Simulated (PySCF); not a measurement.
Molecule: SMILES ClB([C@H]1C(C)=C1)Cl, C4H5BCl2.

Structure with atom numbers: `[CH3:1][C:2]1=[CH:3][C@H:4]1[B:5]([Cl:6])[Cl:7]`. Each H is labelled by its parent atom.

Spin–spin couplings on one PBE0-D3(BJ)/def2-SVP geometry, PySCF 2.14, gas phase, non-relativistic, equivalent pairs averaged (spin–dipole term only in couplings to heteroatoms); isotopes $^{13}$C, $^{1}$H, $^{11}$B; basis pcJ-1.

Question: How do the couplings (Hz) change with the functional? Times are CPU seconds on shared hosts with different chips, so compare them loosely.

Answer: 
```
functional  functions  $^{1}J$(C3,H(C3))  $^{1}J$(C4,H(C4))  $^{1}J$(C1,H(C1))  $^{1}J$(C4,B5)  $^{1}J$(C2,C3)  $^{1}J$(C1,C2)  $^{1}J$(C2,C4)  core-s
       LDA        247              204.6              130.6              104.1            78.4            66.6            44.6            -4.6      22
       PBE        247              234.6              152.7              125.6            92.5            76.2            55.8            -0.3      32
       KT2        247              256.0              164.0              132.6            81.1            63.3            43.3            -6.2      34
     B3LYP        247              254.4              166.5              137.6            99.3            84.8            64.4             3.3      51
      PBE0        247              241.9              158.0              129.9            96.2            83.1            62.3             3.1      51
     B97-2        247              231.9              150.8              123.9            98.7            79.8            61.5             2.8      50
 BHandHLYP        247              271.7              178.2              148.5           106.8            99.2            75.9             8.9      55
 CAM-B3LYP        247              251.7              164.2              135.1            97.7            85.2            64.7             4.1      73
``` Left out for a near triplet instability: HF/pcJ-1.

Hardware used for the timed runs behind this: one thread of Arm Neoverse V1 or Arm Neoverse V2. The machines were shared with other jobs.
